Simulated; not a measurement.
Q: The mean radii <r> (bohr) of the occupied orbitals of an atom or ion are listed with their occupations. Method: scalar-relativistic Kohn-Sham, PBEsol, spin-polarised, spherical densities, finite nucleus; Fermi nuclear charge, rms radius of each element as measured or else 0.836 A^(1/3) + 0.57 fm; computed with a radial shooting solver on a logarithmic mesh with Libxc functionals.

orbital  occ.      <r>
1s down     1  0.01388
1s up       1  0.01388
2s up       1  0.05828
2s down     1  0.05828
2p up       3  0.05412
2p down     3  0.05412
3s up       1   0.1499
3s down     1   0.1498
3p up       3   0.1537
3p down     3   0.1535
3d up       5   0.1396
3d down     5   0.1394
4s up       1   0.3151
4s down     1   0.3156
4p up       3   0.3343
4p down     3   0.3349
4d up       5   0.3389
4d down     5   0.3398
4f up       7   0.3198

Name the element and its charge. Open shells, if any, are filled with parallel spins first.

A: Z = 91, protactinium, charge +38: Pa38+ in [Kr] 4d10 4f7. The 1s radius gives Z: for a bare nucleus <r> = (2 gamma + 1)/(2Z) with gamma = sqrt(1 - (Z/c)^2), 0.01371 bohr for Z = 91, and screening makes it slightly larger (0.01388 here). The occupations add up to 53, and the charge is Z minus that.

Timing: the calculation behind this took 0.19 s (wall time) on one thread (processor not recorded).
